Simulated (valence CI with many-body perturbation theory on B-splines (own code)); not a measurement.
## Energy levels of Hs57+

Calculated by valence CI with perturbative core correlation (CI+MBPT): five valence electrons over a frozen Dirac-Fock core [Kr] 4d10, a basis of 7 s, 7 p, 7 d, 7 f, 4 g, 2 h functions for each j, with the one-electron correlation potential Σ1, the two-electron term Σ2, the three-electron term Σ3, Breit, model QED; selected CI, second order for the rest, scaled by the run's own slope (own B-spline code, finite nucleus).

The last digits are not significant, and no measured levels were compared; by estimate large intervals hold to a few tenths of a per cent, small ones and those within an open d or f shell to about a per cent. Among the levels kept, up to 950 cm⁻¹ of a level comes from second order outside the variational space, and about a tenth of that is noise between levels of different J, which matters for small intervals. Only levels of the ground parity were solved; by the run's estimate the other parity begins above the list, which can be wrong where configurations are misplaced. The start configuration was taken from a lighter ion of the sequence.

Levels 46 to 90 of 193, with energies above the lowest level, (4f5/2^5) J=5/2. "Leading %" is the weight of the configuration and term that name the level; weights of strongly mixed levels are sums over their largest components and can fall short. In the jj column 3d3/2^4 stands for four electrons in 3d with j = 3/2.

| No. | Configuration | Term | J | E (eV) | Leading % | Leading jj | g | Second component |
| --- | --- | --- | --- | --- | --- | --- | --- | --- |
| 46 | 4f5 | 2H° | 11/2 | 82.25 | 38 | 4f5/2^3 4f7/2^2 (97 %) | 1.058 | 25 % 4f5 4H° |
| 47 | 4f5 | 2G° | 9/2 | 82.67 | 28 | 4f5/2^3 4f7/2^2 (92 %) | 1.030 | 21 % 4f5 2H° |
| 48 | 4f5 | 2D° | 5/2 | 82.92 | 36 | 4f5/2^3 4f7/2^2 (98 %) | 1.201 | 26 % 4f5 4F° |
| 49 | 4f5 | 2F° | 7/2 | 82.93 | 25 | 4f5/2^3 4f7/2^2 (94 %) | 1.113 | 25 % 4f5 4G° |
| 50 | 4f5 | 2I° | 13/2 | 83.07 | 29 | 4f5/2^3 4f7/2^2 (96 %) | 1.041 | 25 % 4f5 2K° |
| 51 | 4f5 | 4P° | 1/2 | 86.91 | 47 | 4f5/2^3 4f7/2^2 (98 %) | 1.353 | 37 % 4f5 4D° |
| 52 | 4f5 | 4F° | 3/2 | 87.80 | 31 | 4f5/2^3 4f7/2^2 (95 %) | 1.040 | 28 % 4f5 4D° |
| 53 | 4f5 | 4I° | 9/2 | 88.71 | 23 | 4f5/2^3 4f7/2^2 (92 %) | 1.001 | 18 % 4f5 2H° |
| 54 | 4f5 | 6P° | 7/2 | 89.14 | 34 | 4f5/2^3 4f7/2^2 (88 %) | 1.224 | 21 % 4f5 2G° |
| 55 | 4f5 | 4I° | 13/2 | 89.61 | 29 | 4f5/2^3 4f7/2^2 (94 %) | 1.085 | 21 % 4f5 4H° |
| 56 | 4f5 | 2L° | 17/2 | 91.65 | 40 | 4f5/2^3 4f7/2^2 (95 %) | 1.062 | 35 % 4f5 4K° |
| 57 | 4f5 | 2H° | 11/2 | 92.17 | 30 | 4f5/2^3 4f7/2^2 (90 %) | 1.082 | 23 % 4f5 2I° |
| 58 | 4f5 | 2H° | 9/2 | 93.70 | 32 | 4f5/2^3 4f7/2^2 (95 %) | 0.995 | 25 % 4f5 2G° |
| 59 | 4f5 | 2K° | 15/2 | 95.51 | 34 | 4f5/2^3 4f7/2^2 (88 %) | 1.085 | 26 % 4f5 4I° |
| 60 | 4f5 | 2I° | 13/2 | 97.06 | 42 | 4f5/2^3 4f7/2^2 (92 %) | 1.050 | 29 % 4f5 2K° |
| 61 | 4f5 | 2H° | 11/2 | 97.19 | 35 | 4f5/2^3 4f7/2^2 (95 %) | 1.097 | 25 % 4f5 4H° |
| 62 | 4f5 | 4D° | 5/2 | 97.44 | 34 | 4f5/2^3 4f7/2^2 (90 %) | 1.167 | 19 % 4f5 2F° |
| 63 | 4f5 | 4F° | 9/2 | 97.58 | 28 | 4f5/2^3 4f7/2^2 (95 %) | 1.128 | 24 % 4f5 4G° |
| 64 | 4f5 | 2F° | 7/2 | 97.58 | 37 | 4f5/2^3 4f7/2^2 (90 %) | 1.116 | 24 % 4f5 4F° |
| 65 | 4f5 | 4F° | 5/2 | 99.00 | 34 | 4f5/2^3 4f7/2^2 (89 %) | 1.005 | 23 % 4f5 2F° |
| 66 | 4f5 | 2P° | 3/2 | 100.48 | 31 | 4f5/2^3 4f7/2^2 (86 %) | 1.261 | 25 % 4f5 4D° |
| 67 | 4f5 | 4I° | 11/2 | 100.90 | 33 | 4f5/2^2 4f7/2^3 (91 %) | 1.064 | 32 % 4f5 6H° |
| 68 | 4f5 | 6H° | 15/2 | 101.00 | 35 | 4f5/2^2 4f7/2^3 (93 %) | 1.082 | 23 % 4f5 4M° |
| 69 | 4f5 | 6H° | 13/2 | 102.04 | 37 | 4f5/2^2 4f7/2^3 (88 %) | 1.064 | 20 % 4f5 2K° |
| 70 | 4f5 | 4D° | 1/2 | 102.86 | 43 | 4f5/2^3 4f7/2^2 (84 %) | 0.686 | 40 % 4f5 2P° |
| 71 | 4f5 | 6F° | 7/2 | 103.40 | 26 | 4f5/2^2 4f7/2^3 (88 %) | 1.043 | 21 % 4f5 4H° |
| 72 | 4f5 | 4F° | 5/2 | 103.64 | 35 | 4f5/2^2 4f7/2^3 (96 %) | 0.918 | 28 % 4f5 4G° |
| 73 | 4f5 | 4G° | 9/2 | 104.36 | 22 | 4f5/2^2 4f7/2^3 (91 %) | 1.132 | 19 % 4f5 2G° |
| 74 | 4f5 | 4K° | 17/2 | 104.43 | 42 | 4f5/2^2 4f7/2^3 (98 %) | 1.065 | 35 % 4f5 4M° |
| 75 | 4f5 | 2F° | 7/2 | 104.52 | 30 | 4f5/2^3 4f7/2^2 (77 %) | 1.025 | 27 % 4f5 2G° |
| 76 | 4f5 | 4M° | 19/2 | 104.89 | 63 | 4f5/2^2 4f7/2^3 (99 %) | 1.040 | 23 % 4f5 2M° |
| 77 | 4f5 | 4D° | 3/2 | 105.80 | 36 | 4f5/2^2 4f7/2^3 (92 %) | 1.099 | 28 % 4f5 6F° |
| 78 | 4f5 | 2H° | 9/2 | 106.67 | 34 | 4f5/2^3 4f7/2^2 (78 %) | 1.021 | 31 % 4f5 2G° |
| 79 | 4f5 | 4K° | 15/2 | 106.84 | 53 | 4f5/2^2 4f7/2^3 (97 %) | 1.044 | 21 % 4f5 4L° |
| 80 | 4f5 | 4M° | 21/2 | 106.84 | 51 | 4f5/2^2 4f7/2^3 (98 %) | 1.044 | 47 % 4f5 2O° |
| 81 | 4f5 | 4G° | 9/2 | 106.99 | 28 | 4f5/2^2 4f7/2^3 (92 %) | 1.051 | 23 % 4f5 4I° |
| 82 | 4f5 | 4L° | 19/2 | 107.31 | 49 | 4f5/2^2 4f7/2^3 (99 %) | 1.061 | 34 % 4f5 2N° |
| 83 | 4f5 | 4P° | 1/2 | 107.40 | 67 | 4f5/2^2 4f7/2^3 (97 %) | 1.716 | 20 % 4f5 4D° |
| 84 | 4f5 | 6F° | 11/2 | 108.52 | 29 | 4f5/2^2 4f7/2^3 (88 %) | 1.164 | 18 % 4f5 2H° |
| 85 | 4f5 | 2M° | 17/2 | 109.21 | 41 | 4f5/2^2 4f7/2^3 (98 %) | 1.010 | 36 % 4f5 2L° |
| 86 | 4f5 | 4H° | 13/2 | 109.33 | 38 | 4f5/2^2 4f7/2^3 (97 %) | 1.061 | 36 % 4f5 2K° |
| 87 | 4f5 | 4G° | 5/2 | 109.66 | 22 | 4f5/2^2 4f7/2^3 (92 %) | 1.002 | 18 % 4f5 2D° |
| 88 | 4f5 | 4K° | 11/2 | 109.89 | 23 | 4f5/2^2 4f7/2^3 (96 %) | 1.033 | 21 % 4f5 4H° |
| 89 | 4f5 | 4D° | 7/2 | 110.00 | 40 | 4f5/2^2 4f7/2^3 (90 %) | 1.257 | 31 % 4f5 4F° |
| 90 | 4f5 | 4H° | 7/2 | 111.20 | 29 | 4f5/2^2 4f7/2^3 (92 %) | 0.956 | 19 % 4f5 4F° |

Where two levels of one J and parity lie close, their mixing, g and order are uncertain.

Time and hardware: the calculation behind this took 6.2 min on one thread of Intel Xeon at 2.3 GHz. The host was shared, so the time is rough.
